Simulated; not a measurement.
Geometry optimisation, RKS r2SCAN/def2-SVP.

Input:

```yaml
crystal:
  periodic: [false, false, false]
  atoms:
    - { symbol: Al, position_ang: [-0.039775, -0.451234, -0.504255] }
    - { symbol: C, position_ang: [-0.044727, -0.240234, 2.651937] }
    - { symbol: H, position_ang: [-1.006386, -0.236647, 3.185588] }
    - { symbol: H, position_ang: [0.775219, -0.439587, 3.356733] }
    - { symbol: H, position_ang: [0.112209, 0.750998, 2.190655] }
    - { symbol: H, position_ang: [1.354029, 0.14818, -0.879629] }
    - { symbol: F, position_ang: [-1.443325, 0.401556, -0.76427] }
    - { symbol: F, position_ang: [-0.183767, -2.039842, 0.015778] }
    - { symbol: H, position_ang: [-0.066377, -1.05289, 1.897662] }
basis:
  gaussian: { orbitals: def2-SVP }
hamiltonian:
  xc: r2scan
relax:
  f_tol: 0.03
  max_steps: 50
```

Launched with:

```bash
$ dft run input.yaml --threads 2 --pin off --max-ram 3072MiB --backend cpu --events-out ev --progress --plain --runs-dir out
```

Where does it end, and by what steps?

The run converged. After 8 steps the energy has fallen by 0.130 eV; F7 moved furthest, 0.49 Å.

```csv
step,energy less start (eV),largest force component (eV/Å),accepted
0,0.0000,0.320,yes
1,-0.0075,1.008,yes
2,-0.0571,0.695,yes
3,-0.0938,0.655,yes
4,-0.1023,0.672,yes
5,-0.0929,0.519,no
6,-0.1281,0.113,yes
7,-0.1283,0.048,yes
8,-0.1299,0.029,yes
```

```xyz
9
Properties=species:S:1:pos:R:3
Al -0.027 -0.467 -0.173
C -0.051 -0.233 2.437
H -1.004 -0.096 2.963
H 0.786 -0.312 3.141
H 0.120 0.661 1.815
H 1.359 0.197 -0.475
F -1.438 0.408 -0.278
F -0.180 -2.129 -0.166
H -0.107 -1.189 1.886
```

Whether the end is a true minimum wasn't checked by a vibrational analysis.

Run time: 11 s on 2 threads of Intel(R) Xeon(R) 6975P-C (Granite Rapids) (shared host), peak memory 0.15 GiB.
